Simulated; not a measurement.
`F/C=[C](/F)[GaH2]` + `CNC` → `C[N](C)[GaH2]` + `F/C=C/F` at 500 K and 1 bar (ligand exchange at a Ga–C bond).

Computed with an electronic-structure code on PBE0-D4/def2-TZVP structures; ΔE is electronic, products minus reactants. CBS: MP2 limit from def2 TZ/QZ plus the TZ coupled-cluster correction, frozen cores. Double bonds are as drawn, so ΔE can hold a change between cis and trans. For Ga outer-core shells are correlated without core-valence functions, which leaves a few kJ/mol of doubt a bond. Scalar relativity is left out up to krypton.

```json
{"species": "`F/C=[C](/F)[GaH2]`", "CCSD(T)/CBS energy (Eh)": "-2201.36378", "H − E (kJ/mol)": "147.0", "S (J/(mol·K))": "396.4"}
{"species": "`CNC`", "CCSD(T)/CBS energy (Eh)": "-135.00321", "H − E (kJ/mol)": "273.8", "S (J/(mol·K))": "313.8"}
{"species": "`C[N](C)[GaH2]`", "CCSD(T)/CBS energy (Eh)": "-2059.55128", "H − E (kJ/mol)": "295.6", "S (J/(mol·K))": "386.8"}
{"species": "`F/C=C/F`", "CCSD(T)/CBS energy (Eh)": "-276.83639", "H − E (kJ/mol)": "123.9", "S (J/(mol·K))": "303.0"}
```

H − E and S are ideal-gas, rigid-rotor, harmonic terms from PBE0-D4/def2-TZVP. 1 Eh = 2625.50 kJ/mol, R = 8.31446 J/(mol·K).

Question: By hand: ΔE, ΔH, ΔS and ΔG.

Answer: ΔE = (-2059.55128) + (-276.83639) − (-2201.36378) − (-135.00321) = -0.02068 Eh = -54.3 kJ/mol. Δ(H − E) = 295.6 + 123.9 − 147.0 − 273.8 = -1.3, so ΔH = -55.6 kJ/mol. ΔS = 386.8 + 303.0 − 396.4 − 313.8 = -20.4 J/(mol·K). ΔG = -55.6 − 500 × (-20.4)/1000 = -45.4 kJ/mol.

Question: By hand: the equilibrium constant, and the temperature at which ΔG would vanish if ΔH and ΔS stayed fixed.

Answer: log₁₀ K = −ΔG/(RT ln 10) = 4.7. ΔG = 0 at ΔH/ΔS = 2725 K, far beyond where these terms or the molecules hold.

ΔH outweighs TΔS. A doubt of 5 kJ/mol in ΔE shifts log₁₀ K by 0.5 here. These are equilibria of isolated gas molecules and say nothing of rates. Largest T1 diagnostic: 0.015 (customary marks: 0.02 for closed shells, 0.045 for open ones).

Wall-clock times of runs on species here (6 to 12 atoms): PBE0-D4/def2-TZVP relaxation (4 runs), 4.5 to 78 s each; PBE0-D4/def2-TZVP vibrational analysis (4 runs), 17 s to 2.8 min each. They ran on 2 to 4 threads of Arm Neoverse V1 or Intel Xeon Platinum 8488C (where recorded). Some hosts were shared, and the program was a development build.
